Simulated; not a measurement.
Neutral mendelevium inside a hard spherical wall (all orbitals vanish at R), configuration held at [Rn] 5f13 7s2 and not refilled when levels cross. Calculated with a radial shooting solver on a logarithmic mesh with Libxc functionals: scalar-relativistic Kohn-Sham, PBEsol, spin-polarised, spherical densities, finite nucleus; open shells are filled with parallel spins first (spin-orbit coupling, left out, can overturn this in heavy ions); Fermi nuclear charge, rms radius 5.89 fm (estimated from 0.836 A^(1/3) + 0.57 fm). Eigenvalues in eV for spin up, with the zero of energy where the potential of the charges vanishes at infinity; a dash marks a level that is unbound or too diffuse for the functional's potential to be trusted. A positive occupied level is held by the wall or, in an anion where self-interaction has pushed it up, behind a barrier. The pressure on the wall is -dE/dV.

| R (bohr) | E (hartree) | kinetic (hartree) | e(6s) | e(6p) | e(5f) | e(7s) | e(7p, empty) | e(6d, empty) | pressure (GPa) |
|---|---|---|---|---|---|---|---|---|---|
| free | -35600.2320 | 43734.096 | -62.044 | -25.529 | -5.728 | -4.122 | - | -0.420 | 0 |
| 10 | -35600.2306 | 43734.112 | -61.944 | -25.430 | -5.629 | -4.041 | -0.380 | -0.242 | 0.0344 |
| 8 | -35600.2212 | 43734.186 | -61.580 | -25.071 | -5.271 | -3.703 | 0.519 | 0.208 | 0.393 |
| 7 | -35600.2028 | 43734.303 | -61.116 | -24.618 | -4.814 | -3.197 | 1.648 | 0.767 | 1.38 |
| 6 | -35600.1527 | 43734.574 | -60.268 | -23.803 | -3.976 | -2.074 | 3.927 | 1.831 | 5.20 |
| 4 | -35599.5070 | 43737.528 | -55.229 | -19.142 | 1.195 | 8.091 | 21.516 | 8.939 | 136 |
| 2.5 | -35592.3624 | 43767.749 | -31.945 | 6.057 | 27.474 | 77.317 | 116.17 | 47.116 | 5820 |
| 2 | -35577.1363 | 43825.507 | -0.126 | 46.376 | 61.046 | 183.28 | 244.94 | 104.19 | 31700 |
| 1.5 | -35514.3494 | 44045.757 | 108.86 | 187.89 | 151.33 | 503.78 | 612.20 | 286.26 | 264000 |

Time and hardware: 9 timed runs behind this needed 0.32 to 0.42 s of wall time each (median 0.38 s), on one thread (processor not recorded).
